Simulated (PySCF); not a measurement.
PySCF input for In(H)2(Cl)(SH2) (ClH4InS), SMILES S.[Cl][InH2] (of its parts, which are bonded in the computed structure), neutral, multiplicity 1, TDA-CAM-B3LYP/def2-SVPD. Geometry: B3LYP-D3(BJ)/def2-SVP. The def2 effective core potentials stand for the cores of In; spin–orbit coupling is left out.

```python
import numpy as np
from pyscf import gto, scf, dft, tdscf

mol = gto.M(
    atom='''
    In    0.78637018    0.04543718   -0.17194031
    H     1.66747068   -1.20266348    0.62043263
    H     1.14324984    1.66490262   -0.64148856
    Cl   -1.10940738   -0.84261474   -1.40939802
    S    -1.18841983    0.61815694    1.88025288
    H    -1.52257418    1.81287635    1.33878480
    H    -1.94564202   -0.06759810    0.98306650
    ''',
    basis='def2-SVPD',
    ecp={'In': 'def2-svp'},
    charge=0,
    spin=0,
    max_memory=1600,
    verbose=4,
)
mf = dft.RKS(mol, xc='cam-b3lyp').density_fit(auxbasis='def2-universal-jkfit')
mf.grids.level = 3
mf.conv_tol = 1e-9
mf.max_cycle = 100
mf.kernel()
mf.grids = dft.Grids(mol).set(level=1).build(with_non0tab=True)  # coarser grid for the response kernel
td = tdscf.TDA(mf)
td.singlet = True
td.nstates = 10
td.conv_tol = 1e-4
td.kernel(x0=td.get_init_guess(mf, 15))
td.analyze()
tt = tdscf.TDA(mf)
tt.singlet = False
tt.nstates = 4
tt.conv_tol = 1e-4
tt.kernel(x0=tt.get_init_guess(mf, 9))
tt.analyze(verbose=3)
```

Output:

```
PySCF version 2.14.0

[INPUT] verbose = 4
[INPUT] num. atoms = 7
[INPUT] num. electrons = 58
[INPUT] charge = 0
[INPUT] spin (= nelec alpha-beta = 2S) = 0
[INPUT] symmetry False subgroup None
[INPUT] Mole.unit = angstrom
[INPUT] Symbol           X                Y                Z      unit          X                Y                Z       unit  Magmom
[INPUT]  1 In     0.786370180000   0.045437180000  -0.171940310000 AA    1.486024272725   0.085863826073  -0.324920095673 Bohr   0.0
[INPUT]  2 H      1.667470680000  -1.202663480000   0.620432630000 AA    3.151062905942  -2.272704597216   1.172447749444 Bohr   0.0
[INPUT]  3 H      1.143249840000   1.664902620000  -0.641488560000 AA    2.160429089553   3.146209975871  -1.212237690442 Bohr   0.0
[INPUT]  4 Cl    -1.109407380000  -0.842614740000  -1.409398020000 AA   -2.096476108771  -1.592311087122  -2.663376258304 Bohr   0.0
[INPUT]  5 S     -1.188419830000   0.618156940000   1.880252880000 AA   -2.245787999702   1.168147318599   3.553162988125 Bohr   0.0
[INPUT]  6 H     -1.522574180000   1.812876350000   1.338784800000 AA   -2.877248204534   3.425839799201   2.529936611731 Bohr   0.0
[INPUT]  7 H     -1.945642020000  -0.067598100000   0.983066500000 AA   -3.676730554246  -0.127741895541   1.857726447235 Bohr   0.0

nuclear repulsion = 228.019649198173
number of shells = 50
number of NR pGTOs = 197
number of NR cGTOs = 118
basis = def2-SVPD
ecp = {'In': 'def2-svp'}


[settings echo left out]
init E= -1029.00842078969
  HOMO = -0.615824655685407  LUMO = -0.48373225873166  gap/eV = 3.59442
cycle= 1 E= -1049.73675777386  delta_E= -20.7  |g|= 1.93  |ddm|=   13
  HOMO = -0.104977647772832  LUMO = -0.0616037538815068  gap/eV = 1.18026
cycle= 2 E= -1049.88108965027  delta_E= -0.144  |g|= 2.08  |ddm|= 6.41
  HOMO = -0.316290954341448  LUMO = -0.0137943698366358  gap/eV = 8.23135
cycle= 3 E= -1050.69975976301  delta_E= -0.819  |g|= 0.0906  |ddm|= 2.14
  HOMO = -0.347549247356151  LUMO = -0.0109986797522123  gap/eV = 9.15801
cycle= 4 E= -1050.70270138254  delta_E= -0.00294  |g|= 0.0457  |ddm|= 0.282
  HOMO = -0.341388694751615  LUMO = -0.00861943697832182  gap/eV = 9.05511
cycle= 5 E= -1050.70338634111  delta_E= -0.000685  |g|= 0.00768  |ddm|= 0.0734
  HOMO = -0.342119873202024  LUMO = -0.00762140972949434  gap/eV = 9.10217
cycle= 6 E= -1050.70341186411  delta_E= -2.55e-05  |g|= 0.00301  |ddm|= 0.0212
  HOMO = -0.341656522108668  LUMO = -0.00773779710756226  gap/eV = 9.08639
cycle= 7 E= -1050.70341547196  delta_E= -3.61e-06  |g|= 0.000635  |ddm|= 0.00545
  HOMO = -0.341772891635729  LUMO = -0.0077587512872045  gap/eV = 9.08899
cycle= 8 E= -1050.70341574039  delta_E= -2.68e-07  |g|= 0.000149  |ddm|= 0.00183
  HOMO = -0.341766513219495  LUMO = -0.00775986301855505  gap/eV = 9.08878
cycle= 9 E= -1050.70341575214  delta_E= -1.17e-08  |g|= 5.45e-05  |ddm|= 0.000367
  HOMO = -0.341773102529157  LUMO = -0.00775866312061515  gap/eV = 9.08900
cycle= 10 E= -1050.70341575346  delta_E= -1.32e-09  |g|= 8.85e-06  |ddm|= 0.000111
  HOMO = -0.341771781284796  LUMO = -0.00775841060212256  gap/eV = 9.08897
cycle= 11 E= -1050.7034157535  delta_E= -4.27e-11  |g|= 3.48e-06  |ddm|= 2.26e-05
  HOMO = -0.341772390666048  LUMO = -0.00775881758010948  gap/eV = 9.08897
Extra cycle  E= -1050.70341575351  delta_E= -4.55e-12  |g|= 2.05e-06  |ddm|= 8.19e-06
converged SCF energy = -1050.70341575351
tot grids = 30608


******** <class 'pyscf.tdscf.rks.TDA'> for <class 'pyscf.df.df_jk.DFRKS'> ********
nstates = 10 singlet
deg_eia_thresh = 1.000e-03
wfnsym = None
conv_tol = 0.0001
eigh lindep = 1e-12
eigh level_shift = 0
eigh max_cycle = 100


Excitation energies (eV)
[6.00628948 6.42375485 6.44107754 6.59955668 6.79342273 6.97541761
 6.99581484 7.02449844 7.06356141 7.33097241]

** Singlet excitation energies and oscillator strengths **
Excited State   1:      6.00629 eV    206.42 nm  f=0.0008
      26 -> 30        0.10843
      29 -> 30       -0.65649
      29 -> 32        0.16542
Excited State   2:      6.42375 eV    193.01 nm  f=0.0397
      25 -> 32       -0.16417
      25 -> 33        0.12677
      25 -> 34       -0.12753
      26 -> 33       -0.10367
      28 -> 30        0.47394
      28 -> 32        0.11047
      28 -> 33       -0.24065
      28 -> 34        0.14571
      29 -> 31        0.15358
      29 -> 32       -0.21446
Excited State   3:      6.44108 eV    192.49 nm  f=0.0475
      26 -> 32       -0.10586
      28 -> 30       -0.21158
      29 -> 31        0.35702
      29 -> 32       -0.47848
Excited State   4:      6.59956 eV    187.87 nm  f=0.0054
      25 -> 33       -0.16576
      28 -> 30        0.27512
      28 -> 31        0.21375
      28 -> 32       -0.53039
Excited State   5:      6.79342 eV    182.51 nm  f=0.0350
      25 -> 30       -0.15787
      25 -> 32       -0.16677
      25 -> 33        0.15552
      25 -> 34       -0.10437
      26 -> 32        0.10463
      28 -> 30       -0.29481
      28 -> 31        0.39442
      28 -> 32       -0.10604
      28 -> 33       -0.27646
      28 -> 35       -0.11791
Excited State   6:      6.97542 eV    177.74 nm  f=0.0652
      27 -> 30        0.64742
      27 -> 32       -0.12773
      29 -> 31        0.11008
Excited State   7:      6.99581 eV    177.23 nm  f=0.0148
      27 -> 30        0.15412
      28 -> 31        0.14901
      28 -> 33        0.10049
      29 -> 30       -0.14121
      29 -> 31       -0.49529
      29 -> 32       -0.32978
      29 -> 34        0.12797
Excited State   8:      7.02450 eV    176.50 nm  f=0.0769
      25 -> 31       -0.14849
      25 -> 33       -0.10605
      26 -> 30        0.31438
      28 -> 30        0.11613
      28 -> 31        0.35949
      28 -> 32        0.25081
      28 -> 33        0.21249
      28 -> 34       -0.11354
      29 -> 30        0.10437
      29 -> 31        0.15159
      29 -> 32        0.12404
Excited State   9:      7.06356 eV    175.53 nm  f=0.0072
      25 -> 30        0.28292
      26 -> 30        0.49834
      26 -> 31       -0.10068
      26 -> 32       -0.13722
      28 -> 31       -0.17078
      28 -> 32       -0.11283
      28 -> 33       -0.11904
      29 -> 31       -0.14299
      29 -> 33       -0.11536
Excited State  10:      7.33097 eV    169.12 nm  f=0.0173
      26 -> 30       -0.16258
      26 -> 31        0.12893
      26 -> 32       -0.17450
      29 -> 33       -0.60666

** Transition electric dipole moments (AU) **
state          X           Y           Z        Dip. S.      Osc.
  1        -0.0159      0.0693     -0.0163      0.0053      0.0008
  2        -0.2369     -0.0997      0.4317      0.2524      0.0397
  3         0.2085     -0.5059      0.0428      0.3012      0.0475
  4         0.1666     -0.0006     -0.0770      0.0337      0.0054
  5         0.3086     -0.0939     -0.3260      0.2103      0.0350
  6         0.2917     -0.2541     -0.4818      0.3818      0.0652
  7        -0.1347      0.2606     -0.0095      0.0862      0.0148
  8        -0.3992      0.0307      0.5355      0.4471      0.0769
  9         0.1552     -0.0610     -0.1176      0.0416      0.0072
 10         0.0612     -0.2750      0.1312      0.0966      0.0173

WARN: ECP detected. Skipping calculation of transition velocity and magnetic dipole moments, which have not yet been implemented.



******** <class 'pyscf.tdscf.rks.TDA'> for <class 'pyscf.df.df_jk.DFRKS'> ********
nstates = 4 triplet
deg_eia_thresh = 1.000e-03
wfnsym = None
conv_tol = 0.0001
eigh lindep = 1e-12
eigh level_shift = 0
eigh max_cycle = 100


Excitation energies (eV)
[5.62915052 5.75888632 5.98699071 6.23264163]

** Triplet excitation energies and oscillator strengths **
Excited State   1:      5.62915 eV    220.25 nm  f=0.0000
Excited State   2:      5.75889 eV    215.29 nm  f=0.0000
Excited State   3:      5.98699 eV    207.09 nm  f=0.0000
Excited State   4:      6.23264 eV    198.93 nm  f=0.0000
```

Self-consistency was reached.
